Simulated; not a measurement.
Gas-phase electronic energies from the program, PBE0-D4/def2-TZVP geometries. CCSD(T)/CBS adds triple-zeta CCSD(T) − MP2 to the extrapolated MP2 energy (def2 sets, frozen cores). Functionals use def2-TZVPP. B3LYP here is the variant with VWN-RPA as its local correlation; programs differ in this. One conformer a species, not always the lowest.

`CC(Cl)BS` + `FCC[SiH3]` → `[SiH3]CBS` + `CC(Cl)CF`  (formal exchange of groups at a B–C bond)

`CC(Cl)BS`:

Cartesian coordinates in Å:
```
C 0.952 0.651 -0.539
C -0.372 -0.058 -0.660
Cl -0.138 -1.690 -1.421
B -1.167 -0.488 0.632
S -0.525 -0.516 2.284
H 1.402 0.816 -1.519
H 1.662 0.077 0.060
H 0.803 1.624 -0.062
H -1.029 0.473 -1.352
H -2.300 -0.845 0.531
H 0.712 -0.043 2.047
```

`FCC[SiH3]`:

Cartesian coordinates in Å:
```
F 0.677 -0.337 -1.871
C 0.317 -1.132 -0.792
C 0.402 -0.340 0.490
Si -0.581 1.268 0.467
H -0.703 -1.486 -0.973
H 0.993 -1.993 -0.788
H 0.018 -0.961 1.308
H 1.447 -0.118 0.729
H 0.039 2.284 -0.419
H -1.969 0.997 0.001
H -0.641 1.817 1.848
```

`[SiH3]CBS`:

Z-matrix (Å, degrees):
```
Si
C 1 1.887
H 1 1.486 2 109.9
H 1 1.487 2 109.9 3 119.7
H 1 1.486 2 110.8 3 -120.2
B 2 1.547 1 109.1 3 66.7
H 2 1.094 1 106.4 3 -56.8
H 2 1.095 1 105.9 3 -172.8
S 6 1.782 2 125.0 1 -91.1
H 6 1.196 2 121.7 1 85.2
H 9 1.346 6 99.1 2 -2.9
```

`CC(Cl)CF`:

```xyz
11

C     0.055   -0.630   -1.131
C    -0.569    0.100    0.033
Cl   -1.683   -0.978    0.933
C     0.444    0.603    1.039
F     1.283    1.510    0.418
H    -0.707   -0.964   -1.834
H     0.615   -1.501   -0.784
H     0.742    0.043   -1.650
H    -1.180    0.935   -0.313
H    -0.051    1.107    1.872
H     1.051   -0.224    1.419
```

(1) Is it downhill or uphill in electronic energy at CCSD(T)/CBS, and by how much? (An estimate is asked.)

(2) What do these levels give: PBE0-D4, B3LYP-D4, PBE0, B3LYP, HF/def2-QZVPP, HF/CBS(def2)? (Estimate.)

Largest T1 diagnostic among the species: 0.013.

Results:

(1) The calculation gave: Downhill: ΔE = -35.4 kJ/mol.

(2) The program gave: PBE0-D4 -34.8, B3LYP-D4 -31.8, PBE0 -35.5, B3LYP -33.2, HF/def2-QZVPP -38.2, HF/CBS(def2) -38.2 kJ/mol.

Wall times of runs on species here (11 atoms): PBE0-D4/def2-TZVPP single point (4 runs), 2.6 to 4.9 s each; B3LYP-D4/def2-TZVPP single point (4 runs), 3.9 to 8 s each; MP2/def2-QZVPP single point (4 runs), 18 to 35 s each; PBE0-D4/def2-TZVP relaxation (4 runs), 30 to 56 s each; PBE0-D4/def2-TZVP vibrational analysis (3 runs), 3.3 to 3.9 min each; CCSD(T)/def2-TZVPP single point (4 runs), 78 s to 9.1 min each. They ran on 2 to 4 threads of various Arm Neoverse and Intel Xeon processors. The hosts were shared, so the times are rough. The program was a development build.
